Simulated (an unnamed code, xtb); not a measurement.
From B to Ga: the atomisation energy (no zero-point term)

One atom is swapped for its congeners: C3H9B `CBCC`; C3H9Al `C[CH2][AlH][CH3]`; C3H9Ga `C[CH2][GaH][CH3]`. All are singlets with charge 0.

Shapes, held fixed at every level: PBE0-D4/def2-TZVP. Flexible molecules stand in one conformer, not always the lowest. Programs: unnamed code, xtb 6.7.1. Values in eV.

**Question.** How should the atomisation energy change along the series?

**Answer.** At CCSD(T)/def2-TZVPP the atomisation energy falls at every step, from 50.46 to 46.72 eV. Every level shows the same order. Relativity is left out for Ga unless named. Correlated rows may include outer-core shells of Ga, which these sets cover unevenly. GFN1-xTB strays far from the other rows. xTB rows lack spin polarisation. Spin-orbit coupling, which grows down the group, is left out (summed over each molecule's free atoms 0.01, 0.02, 0.08 eV).

```json
{"level": "GFN1-xTB", "C3H9B": "69.91", "C3H9Al": "68.93", "C3H9Ga": "67.78"}
{"level": "SPW92/def2-TZVPP", "C3H9B": "57.84", "C3H9Al": "53.93", "C3H9Ga": "53.33"}
{"level": "r2SCAN-D4/def2-TZVPP", "C3H9B": "51.77", "C3H9Al": "48.42", "C3H9Ga": "47.60"}
{"level": "B3LYP-D4/def2-TZVPP", "C3H9B": "51.74", "C3H9Al": "48.34", "C3H9Ga": "47.41"}
{"level": "BHLYP-D4/def2-TZVPP", "C3H9B": "50.85", "C3H9Al": "47.51", "C3H9Ga": "46.60"}
{"level": "r2SCAN0-D4/def2-TZVPP", "C3H9B": "51.44", "C3H9Al": "48.08", "C3H9Ga": "47.27"}
{"level": "CCSD/def2-TZVPP", "C3H9B": "49.98", "C3H9Al": "46.85", "C3H9Ga": "46.23"}
{"level": "CCSD(T)/def2-TZVPP", "C3H9B": "50.46", "C3H9Al": "47.32", "C3H9Ga": "46.72"}
```

Time and hardware: 33 timed runs behind this, on 1 to 4 threads of various AMD EPYC, Arm Neoverse and Intel Xeon processors (where recorded). For example: CCSD(T)/def2-TZVPP single point in the unnamed code (3 runs, 13 atoms), 52 s to 5.4 min each on 2 to 4 threads. Each time covers all that its run computed. Some hosts were shared with other jobs. The unnamed code was a development build.
